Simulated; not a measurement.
Values are calculated unless marked as measured or tabulated.
Species: the titanium ion Ti+. Configuration: [Ar] 3d2 4s1. Code: a radial shooting solver on a logarithmic mesh with Libxc functionals. Model: Dirac Kohn-Sham, XLYP, spin-unpolarised, spherical densities, point nucleus; open shells fill j = l - 1/2 first.

Spin-orbit splittings of the eigenvalues, e(l+1/2) - e(l-1/2), with zeta = 2 splitting/(2l+1) and mean radii in bohr:

| shell | occ. | splitting (eV) | zeta (eV) | <r> j=l-1/2 | <r> j=l+1/2 |
|---|---|---|---|---|---|
| 2p | 6 | 5.783 | 3.855 | 0.2880 | 0.2907 |
| 3p | 6 | 0.6620 | 0.4414 | 1.080 | 1.089 |
| 3d | 2 | 0.04856 | 0.01942 | 1.523 | 1.528 |

Cost: the calculation behind this took 0.09 s of wall time on one thread (processor not recorded).
